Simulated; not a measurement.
Pu79+, 15 electrons, occupied as [Ne] 3s2 3p3. Method: scalar-relativistic Kohn-Sham, r2SCAN, spin-polarised, spherical densities, finite nucleus; open shells are filled with parallel spins first (spin-orbit coupling, left out, can overturn this in heavy ions); meta-GGA in the generalised Kohn-Sham scheme; Fermi nuclear charge, rms radius 5.8948 fm; computed with a radial shooting solver on a logarithmic mesh with Libxc functionals. Some entries of the table are withheld. Estimate them.

| orbital | occ. | eigenvalue (Ry) | r(max) (bohr) | <r> (bohr) |
|---|---|---|---|---|
| 1s up | 1 | -9541.549 | 0.007814 | 0.01322 |
| 1s down | 1 | -9539.745 | 0.007813 | 0.01322 |
| 2s up | 1 | -2227.170 | 0.04649 | 0.05495 |
| 2s down | 1 | -2226.428 | 0.04650 | 0.05494 |
| 2p up | 3 | -1932.106 | 0.03986 | 0.05131 |
| 2p down | 3 | -1930.684 | 0.03989 | 0.05131 |
| 3s up | 1 | -893.7469 | 0.1271 | (1) |
| 3s down | 1 | -888.8187 | 0.1271 | (2) |
| 3p up | 3 | -808.5099 | 0.1285 | 0.1360 |
| 3p down | 0 | -803.6635 | 0.1285 | 0.1361 |
| 3d up | 0 | -751.1438 | (3) | 0.1214 |
| 3d down | 0 | -747.2654 | (4) | 0.1212 |
| 4s up | 0 | -469.5848 | (5) | 0.2520 |
| 4s down | 0 | -465.7180 | (6) | 0.2511 |

Answer. 
(1) 3s up <r> (bohr): 0.1343
(2) 3s down <r> (bohr): 0.1344
(3) 3d up r(max) (bohr): 0.1031
(4) 3d down r(max) (bohr): 0.1027
(5) 4s up r(max) (bohr): 0.2540
(6) 4s down r(max) (bohr): 0.2535

Run time: the run behind this took 5.5 s on one thread of Arm Neoverse N1. The host was shared with other jobs.
